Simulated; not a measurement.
The numbers below are computed, except where a source is named.
Isoelectronic series with 6 electrons, all held in the configuration [He] 2s2 2p2, which need not be the ground one along the series. Level of theory: non-relativistic Kohn-Sham, BLYP, spin-polarised, spherical densities, point nucleus; open shells are filled with parallel spins first (spin-orbit coupling, left out, can overturn this in heavy ions) (a radial shooting solver on a logarithmic mesh with Libxc functionals). Total energies (hartree) and screening constants sigma, defined by e = -(Z - sigma)^2 / (2 n^2) hartree (* marks an orbital that is empty in some or all of the ions):

\begin{tabular}{lrrrrr}
ion & E (hartree) & 2p down* & 2p up & 2s down & 2s up \\ \hline
Fr81+ & -11072.8187 & 4.224 & 4.056 & 3.725 & 3.593 \\
Th84+ & -11859.5253 & 4.223 & 4.055 & 3.724 & 3.592 \\
Np87+ & -12673.2320 & 4.223 & 4.055 & 3.724 & 3.592 \\
Cm90+ & -13513.9387 & 4.222 & 4.054 & 3.723 & 3.591 \\
Es93+ & -14381.6454 & 4.221 & 4.054 & 3.723 & 3.591 \\
No96+ & -15276.3521 & 4.221 & 4.053 & 3.722 & 3.591 \\
Db99+ & -16198.0588 & 4.220 & 4.053 & 3.722 & 3.590 \\
Hs102+ & -17146.7655 & 4.220 & 4.052 & 3.722 & 3.590 \\
Rg105+ & -18122.4722 & 4.220 & 4.052 & 3.721 & 3.590 \\
\end{tabular}

Cost: 9 timed runs behind this needed 0.07 s of wall time each, on one thread (processor not recorded).
